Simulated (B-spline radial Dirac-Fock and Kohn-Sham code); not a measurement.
Spin-orbit splitting of the 5p hole in neutral atoms, Yb to Ac. Model: Dirac-Fock ΔSCF + Breit + QED. Program: a radial finite-basis atomic code.

| Z | element | 5p1/2 (eV) | 5p3/2 (eV) | splitting (eV) |
| --- | --- | --- | --- | --- |
| 70 | Yb | 35.86 | 29.85 | 6.017 |
| 71 | Lu | 41.00 | 34.16 | 6.835 |
| 72 | Hf | 46.09 | 38.36 | 7.734 |
| 73 | Ta | 51.26 | 42.55 | 8.713 |
| 74 | W | 56.54 | 46.77 | 9.775 |
| 75 | Re | 61.96 | 51.04 | 10.92 |
| 76 | Os | 67.52 | 55.37 | 12.15 |
| 77 | Ir | 73.24 | 59.76 | 13.48 |
| 78 | Pt | 76.06 | 61.31 | 14.76 |
| 79 | Au | 81.97 | 65.69 | 16.27 |
| 80 | Hg | 91.42 | 73.36 | 18.06 |
| 81 | Tl | 103.3 | 83.27 | 20.03 |
| 82 | Pb | 115.5 | 93.33 | 22.16 |
| 86 | Rn | 168.3 | 135.8 | 32.55 |
| 87 | Fr | 187.3 | 151.7 | 35.63 |
| 88 | Ra | 206.9 | 168.0 | 38.94 |
| 89 | Ac | 225.5 | 183.0 | 42.48 |

Q: How does the splitting scale with Z?

A: A power law fitted over this range goes as Z^8.07. A fit of the fourth root gives (Z − 39.9)⁴, with a largest misfit of 3.0 %.

Values without a named source are computed, but for edge energies of neutral atoms, which are taken from tables.
